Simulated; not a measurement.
Reactions of C$_{4}$H$_{7}$Cl, SMILES `CC=C(C)Cl`.

Gas-phase electronic energies from the program, PBE0-D4/def2-TZVP geometries. CCSD(T)/CBS adds triple-zeta CCSD(T) − MP2 to the extrapolated MP2 energy (def2 sets, frozen cores). This one scheme is used for every species, atoms too. For atomizations the MP2-based limit and the directly extrapolated one differ by several kJ/mol either way, and by 10 to 25 for some Ge, Se and Sn compounds, so smaller differences from it don't rank the levels. Double bonds are as drawn, so ΔE can hold a change between cis and trans. Functionals use def2-TZVPP. Open shells (•) are unrestricted, without spin–orbit coupling. Spin–orbit coupling would lower the free atoms: a little for C, Cl. For Br outer-core shells are correlated without core-valence functions, so the limit isn't a true one: a few kJ/mol of doubt a bond, and 10 to 20 or more in all where bonds break to atoms. Scalar relativity is left out up to krypton. Each species was taken in one conformer, which may not be the lowest.

```csv
reaction,CCSD/CBS(def2) (kJ/mol),PBE-D4 (kJ/mol),CCSD(T)/CBS(def2) (kJ/mol)
`C/C=C(\C)Cl` → `C=CCCCl`,14,27,16
`C/C=C(\C)Cl` + H–F → `C/C=C(/C)F` + HCl,9,5,13
`C/C=C(\C)Cl` + H₂O → `C/C=C(\O)Cl` + CH₄,32,15,31
`C/C=C(\C)Cl` + HBr → `C/C=C(\C)Br` + HCl,-5,-2,-6
`C/C=C(\C)Cl` → `C=C(Cl)CC`,4,9,4
`C/C=C(\C)Cl` + NH₃ → `C/C=C(\N)Cl` + CH₄,16,3,16
`C/C=C(\C)Cl` + HCl → `C/C(Cl)=C\Cl` + CH₄,23,12,21
`C/C=C(\C)Cl` → 4 C• + Cl• + 7 H•,4688,4884,4757
`C/C=C(\C)Cl` + `O[Si](O)(F)F` → `CO[Si](O)(F)F` + `C=C(C)Cl`,59,60,61
`C/C=C(\C)Cl` → `C=CC(C)Cl`,7,18,7
```

Largest T1 diagnostic: 0.011, for `CO[Si](O)(F)F`.

Wall-clock times of runs on species here (2 to 12 atoms): PBE-D4/def2-TZVPP single point (18 runs), 0.2 to 3.6 s each; PBE0-D4/def2-TZVPP single point (18 runs), 0.15 to 4.3 s each; PBE0-D4/def2-TZVP vibrational analysis (14 runs), 0.8 s to 2.9 min each; CCSD(T)/def2-TZVPP single point (18 runs), 0.25 s to 6.3 min each. They ran on 2 to 4 threads of various AMD EPYC, Arm Neoverse and Intel Xeon processors (where recorded). Some hosts were shared with other jobs. The program was a development build.
